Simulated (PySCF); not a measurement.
C2H5Be (SMILES [Be][CH2]C), doublet, at a GFN2-xTB geometry (such geometries of metal compounds can be far from the true shape) (the spin is typed, not shown lowest).

The PySCF input:
```python
from pyscf import gto, scf, dft

mol = gto.M(
    atom='''
Be    0.859337    1.272339    0.932752
C     0.560763   -0.250559    0.142332
C    -0.843514   -0.222504   -0.472719
H     0.610207   -1.118816    0.809056
H     1.267254   -0.484044   -0.662149
H    -0.937561    0.579632   -1.204972
H    -1.605618   -0.065777    0.290887
H    -1.075126   -1.161975   -0.981506
''',
    basis='cc-pvdz',
    charge=0,
    spin=1,
    verbose=3,
)

mf = dft.UKS(mol)
mf.xc = 'b3lyp'
mf.kernel()
mf.analyze()
```

Task: Predict the dipole moment from B3LYP/cc-pVDZ (PySCF).

Result: 0.37 D

Task: Give the number of basis functions at the level B3LYP/cc-pVDZ.

Result: 67

Task: Estimate the <S^2> that B3LYP/cc-pVDZ returns for this input.

Result: 0.751

These values belong to the state on which the SCF converged, which isn't shown to be the lowest.
